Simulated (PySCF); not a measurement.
CH₆GaNO. Atoms are numbered in the order given.

```xyz
10

Ga     0.0007    -0.0026     0.0000
C     -0.3355     1.9374     0.0000
H      0.1112     2.4064     0.8905
H      0.1112     2.4064    -0.8905
H     -1.4157     2.1462     0.0000
O      1.6415    -0.7483     0.0000
H      2.3714    -0.1181     0.0000
N     -1.2820    -1.2867     0.0000
H     -1.0641    -2.2770     0.0000
H     -2.2801    -1.1138     0.0000
```

Geometry: B3LYP-D3(BJ)/def2-SVP. One conformer was computed; it need not be the lowest.

Method: PySCF with ωB97X/def2-TZVP.

Atomic charges (e):

```tsv
atom	meta-Löwdin	IAO	Mulliken	Löwdin
Ga1	0.82	1.00	0.58	0.16
C2	-0.57	-0.74	-0.54	-0.49
H3	0.13	0.16	0.14	0.13
H4	0.13	0.16	0.14	0.13
H5	0.13	0.16	0.13	0.13
O6	-0.74	-0.78	-0.58	-0.22
H7	0.33	0.35	0.31	0.16
N8	-0.68	-0.82	-0.65	-0.31
H9	0.23	0.27	0.25	0.16
H10	0.23	0.26	0.23	0.15
```
